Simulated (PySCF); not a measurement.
Predicted microwave data (PBE0/pcSseg-1 in PySCF (dipole) on a GFN2-xTB geometry, gas phase) for one isomer of C6H5F3N2S:

* Rotational constants: A = 1183, B = 717.6, C = 503.1 MHz
* Dipole components: |μa| = 3.98 D, |μb| = 3.18 D, |μc| = 0.00 D
* Inertial defect: -126.86 u·Å²
* κ: -0.37

Question: Which candidate fits, each taken in the one conformer that was computed?
A. `[F:1][C:2]([F:3])([F:4])[c:5]1[n:6][n:7][s:8][c:9]1[CH:10]1[CH2:11][CH2:12]1` with S8–C9–C10–C11 -34°
B. `[F:1][C:2]([F:3])([F:4])[c:5]1[s:6][n:7][n:8][c:9]1[CH:10]1[CH2:11][CH2:12]1` with N8–C9–C10–C11 34°

Answer: A. It is FC(F)(F)c1nnsc1C1CC1, an asymmetric top, point group Cs. The candidates at the same level (rigid rotor, commonest isotopes):

```csv
SMILES,A (MHz),B (MHz),C (MHz),μa (D),μb (D),μc (D),Δ (u·Å²),point group,rotor
FC(F)(F)c1snnc1C1CC1,1114,751.8,505.9,0.37,1.21,0.00,-126.92,Cs,asymmetric top
FC(F)(F)c1nnsc1C1CC1,1183,717.6,503.1,3.98,3.18,0.00,-126.86,Cs,asymmetric top
```

`FC(F)(F)c1snnc1C1CC1` has A 6 % too low. In the right answer the mirror of this Cs structure is the ab plane, so μc vanishes by symmetry. No structure here is proved a minimum.

Of two timed runs behind this (PBE0/pcSseg-1 NMR shielding; inputs of 17 atoms), the shorter took 45 s of wall time and the longer 3 min, on one thread of Arm Neoverse V2 (where recorded). Some hosts were shared, so the times are rough.
